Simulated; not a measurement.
Results of a calculation; reference values are marked as such.
Fractional charge and spin in the 6p shell of berkelium: the spin-up occupation runs from 2 to 3 and the spin-down occupation from 2 to 3; the fullest corner is Bk, [Hg] 5f(up 4.5, down 4.5) 7s2 6p(up 3, down 3). Code: a radial shooting solver on a logarithmic mesh with Libxc functionals. Model: scalar-relativistic Kohn-Sham, PBE, spin-polarised, spherical densities, finite nucleus; Fermi nuclear charge, rms radius of each element as measured or else 0.836 A^(1/3) + 0.57 fm. Energy (eV) minus the two flat planes that join the four corners (they meet along the diagonal where the two added fractions sum to one electron); zero is where a piecewise linear energy would lie.

down \ up,2,2.25,2.5,2.75,3
2,0.000,-1.023,-1.356,-1.010,0.000
2.25,-1.023,-1.309,-0.919,0.135,-0.916
2.5,-1.356,-0.919,0.180,-0.828,-1.208
2.75,-1.010,0.135,-0.828,-1.164,-0.894
3,0.000,-0.916,-1.208,-0.894,0.000

Corners above the fullest one (they belong to Bk+ and the next ion): (up 3, down 2) 28.403 eV, (up 2, down 3) 28.403 eV, (up 2, down 2) 67.813 eV. With half an added electron in each spin the energy lies 0.180 eV from the planes, and with half an added electron in spin up alone -1.356 eV. The planes are only a guide here: the flat-plane condition holds for ground states with one frontier orbital, while this shell lies below other occupied shells, so the corners above the fullest one are inner-hole states and not the ground states of those ions.

Cost: 15 timed runs behind this needed 0.34 to 0.35 s of wall time each (median 0.35 s), on one thread of Arm Neoverse V2. The hosts were shared with other jobs, which can slow a run.
